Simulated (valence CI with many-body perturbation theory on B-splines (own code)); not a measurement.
## Questions on Db XXIII

Method: relativistic CI+MBPT: five valence electrons over a frozen Dirac-Fock core [Xe] 4f14 5d10, radial functions for each j: 7 s, 7 p, 7 d, 7 f, 4 g, 2 h, with the one-electron correlation potential Σ1 (screened to all orders), the two-electron term Σ2, the three-electron term Σ3, Breit, model QED; selected single and double excitations, second order for the rest, scaled by the run's own slope (own B-spline code, finite nucleus).

No measured levels were compared; by estimate terms of the open shell hold to a few per cent of their energy, and close levels can change places; configurations with another count of f electrons can be misplaced by thousands of cm⁻¹. Among the levels kept, up to 1200 cm⁻¹ of a level comes from second order outside the variational space, and about a tenth of that is noise between levels of different J, which matters for small intervals. The start configuration was taken from a lighter ion of the sequence.

Levels are named by their leading jj configuration (3d3/2^4 stands for four electrons in 3d with j = 3/2), which in mixed levels can hold well under half, so a name can repeat and another be missing.

Rates and lifetimes use the calculated energies. Strong lines usually hold to 10 to 20 %, long lifetimes can be off by a factor of two.

(1) What is the ground level?

(2) How well does LS coupling describe the low levels?

(3) Where does the other parity begin?

(4) What is the ionisation energy?

(5) Name the longest-lived excited levels whose lifetime is computed, and their main decay.

Results:

(1) (5f5/2^3 6s^2) J=9/2, composition 66 % 5f3.6s2 4I° + 27 % 5f3.6s2 2H° + 4 % 5f3.6s2 2G°, g = 0.796.

(2) Among the lowest 20 levels the leading LS term, summed over configurations, holds 50 % on average. For single configurations the figures are 49 % in LS and 89 % in jj coupling. Terms mix most in the J = 9/2 level at 9.463 eV, where the leading one holds 28 %.

(3) At (5f5/2^4 6s) J=7/2, 13.357 eV.

(4) 513.39 eV.

(5) (5f5/2^3 6s^2) J=5/2 at 4.308 eV lives 193 ms, mostly by M1 to (5f5/2^3 6s^2) J=3/2; (5f5/2^2 5f7/2 6s^2) J=15/2 at 7.854 eV lives 48.0 ms, mostly by M1 to (5f5/2^2 5f7/2 6s^2) J=13/2. The lifetime of (5f5/2^3 6s^2) J=3/2 is too uncertain to give, and may be longer.

Time and hardware: the calculation behind this needed 32 min on one thread of Intel Xeon at 2.3 GHz. The host was shared, so the time is rough.
